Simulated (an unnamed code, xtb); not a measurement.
Final energies of [HfCl3]+ (drawn as [Cl][Hf+]([Cl])[Cl]), multiplicity 1 in kcal/mol relative to the start "all coordinates scaled by 1.25", each level at its own relaxed geometry (xtb for GFN2-xTB, else the unnamed code in def2-TZVP with def2 ECPs; the unnamed code runs restricted). A star marks a level that ends at another structure (bonds, symmetry or shape) than PBE0. A few starts can't show that the lowest structure is among them.

The structure taken as zero, at PBE0/def2-TZVP with def2 ECPs:

```xyz
4

Hf     0.1314     0.4739     0.2840
Cl     2.0074    -0.4413    -0.5722
Cl    -0.8468    -1.0005     1.6838
Cl    -1.2919     0.9678    -1.3955
```
Charge +1, spin multiplicity 1.

```tsv
start	ends at PBE0 as	GFN2-xTB	PBE	PBE0
all coordinates scaled by 1.25	same bonds (C3v)	0.0	0.0	0.0
positions of Hf1 and Cl4 exchanged	same bonds (C3v); against the zero: nearly the same geometry	58.9*	0.0	0.0
```

* positions of Hf1 and Cl4 exchanged, GFN2-xTB: formed Cl–Cl (bonds: 1 Cl–Cl, 3 Cl–Hf) (Cs).

Spin–orbit coupling is left out, which matters for heavy atoms.
